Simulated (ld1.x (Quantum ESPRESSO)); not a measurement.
**Ni: excitation energies, all-electron against ultrasoft**

```json
{
 "Element": "Ni (Z = 28)",
 "Generator": "ld1.x (Quantum ESPRESSO) 7.5",
 "Type": "ultrasoft",
 "Functional": "LDA (PZ)",
 "Relativity": "scalar-relativistic",
 "Frozen core": "[Ne]",
 "Valence charge": "18",
 "Reference configuration": "3s2 3p6 3d8 4s1 4p0 (charge +1)",
 "Partial waves": "3s (bound): rcut 1.20, rcutus 1.30 bohr; 4s (bound): rcut 1.20, rcutus 1.30 bohr; 3p (bound): rcut 1.30, rcutus 1.45 bohr; 4p (bound, empty): rcut 1.30, rcutus 1.45 bohr; 3d (bound): rcut 0.80, rcutus 0.90 bohr; 3d channel at -0.3 Ry: rcut 0.80, rcutus 0.90 bohr",
 "Local potential": "all-electron potential smoothed inside 1.40 bohr (lloc = -1)",
 "Core correction": "Bessel-smoothed model core, default radius (core density twice the valence density)",
 "Augmentation charge": "PSQ, inside the norm-conserving radii"
}
```

Energies are relative to the spin-unpolarised reference configuration 3s2 3p6 3d8 4s1 4p0; without spin polarisation the order of configurations can differ from experiment. Spin-polarised rows fill each open shell by Hund’s rule, majority spin first.

Its overlap operator is not positive definite in a basis up to 400 Ry (lowest eigenvalue s -0.10), so the file is unfit for use: the generalised eigenproblem breaks down once the basis is large enough, and its test numbers describe a broken file.

| valence configuration | charge | ΔE all-electron (eV) | error AE − PS (meV) |
| --- | --- | --- | --- |
| 3s2 3p6 3d8 4s2 4p0 | 0 | -9.601 | +1.4 |
| 3s2 3p6 3d8 4s0 4p0 | +2 | 17.659 | -5.2 |
| 3s2 3p6 3d7 4s0 4p0 | +3 | 55.458 | -74 |
| 3s2 3p6 3d8 4s1 4p1 | 0 | -4.921 | -13 |
| 3s2 3p6 3d9 4s1 4p0 | 0 | -11.230 | +6.8 |
| 3s2 3p6 3d6 4s0 4p0 | +4 | 113.325 | -287 |
| 3s2 3p6 3d8.5 4s1.5 4p0 | 0 | -10.802 | +2.4 |
| 3s2 3p6 3d8 4s1 4p0 (spin-polarised) | +1 | -1.369 | -40 |
| 3s2 3p6 3d8 4s2 4p0 (spin-polarised) | 0 | -10.513 | -33 |

The ghost test of this file was not conclusive.

The calculation behind this took 1.6 s on one thread (processor not recorded).
